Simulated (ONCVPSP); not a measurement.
Building the ONCV potential for technetium (LDA (Perdew-Zunger), scalar-relativistic).

```json
{
 "Element": "Tc (Z = 43)",
 "Generator": "ONCVPSP 4.0.1",
 "Type": "optimised norm-conserving Vanderbilt (ONCV)",
 "Functional": "LDA (Perdew-Zunger)",
 "Relativity": "scalar-relativistic",
 "Frozen core": "[Ar] 3d10",
 "Valence charge": "15",
 "Reference configuration": "4s2 4p6 4d5 5s1 (charge +1)",
 "Partial waves": "4s+5s: rc 1.40 bohr, ncon 3, nbas 7, qcut 8.7 1/bohr, 2 projectors; 4p: rc 1.25 bohr, ncon 3, nbas 6, qcut 7.2 1/bohr, 2 projectors, debl 2.15 Ha; 4d: rc 2.30 bohr, ncon 4, nbas 9, qcut 8 1/bohr, 2 projectors, debl 2.1 Ha",
 "Local potential": "polynomial inside 1.15 bohr (lpopt 3, dvloc0 0 Ha)",
 "Core correction": "none"
}
```

All-electron outer shells of the reference configuration (LDA (Perdew-Zunger), scalar-relativistic, ld1.x):

```csv
shell,level (eV),outermost node (bohr),outermost maximum (bohr)
3d,-257.80,–,0.31
4s,-81.03,0.50,0.95
4p,-53.04,0.51,1.03
4d,-14.31,0.50,1.27
5s,-11.73,1.27,2.62
```

Question: Estimate the cutoffs (Ha) at which the residual kinetic energy of the hardest occupied pseudo-wave falls to 1 and 0.1 mHa per electron.

Answer: 27 Ha and 72 Ha.

Question: What does a ghost test show?

Answer: No bound ghost flagged; GHOST(+) flagged for s at 311.2 eV.

Question: Tests: 4s2 4p6 4d5 5s2; 4s2 4p6 4d5 5s0; 4s2 4p6 4d4 5s0; 4s2 4p6 4d4 5s2. Which has the largest error in its energy relative to the reference configuration, and how large is it?

Answer: 4s2 4p6 4d4 5s2, with +12 meV (all-electron minus pseudo) on +3.37 eV.

The ONCVPSP run behind this needed 3.6 s of wall time on one thread (processor not recorded).
